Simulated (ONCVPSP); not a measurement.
Building the ONCV potential for tantalum (PBE, fully relativistic).

```
Element                 : tantalum
Generator               : ONCVPSP 4.0.1
Type                    : optimised norm-conserving Vanderbilt (ONCV)
Functional              : PBE
Relativity              : fully relativistic
Frozen core             : [Xe] 4f14
Valence charge          : 5
Reference configuration : 5d3 6s2
Partial waves           : 6s: rc 2.80 bohr, ncon 4, nbas 8, qcut 3 1/bohr, 2 projectors, debl 3.3 Ha; p scattering state at 0.23 Ha: rc 2.75 bohr, ncon 3, nbas 7, qcut 3.4 1/bohr, 2 projectors, debl 0.4 Ha; 5d: rc 2.20 bohr, ncon 5, nbas 10, qcut 6.7 1/bohr, 2 projectors, debl 1.4 Ha
Local potential         : polynomial inside 2.15 bohr (lpopt 5, dvloc0 0 Ha)
Core correction         : none
```

Open shells are filled in proportion to 2j + 1.

Problem. Does the generator finish with these settings?

Solution. No. ONCVPSP 4.0.1 stopped with "ERROR pspot: first pseudo wave function has node, program will stop": the optimised pseudo-wave of the first projector has a node, so the radial equation cannot be inverted for a potential. It happened in the s channel.

Timing: the ONCVPSP run behind this lasted 0.41 s of wall time on one thread (processor not recorded).
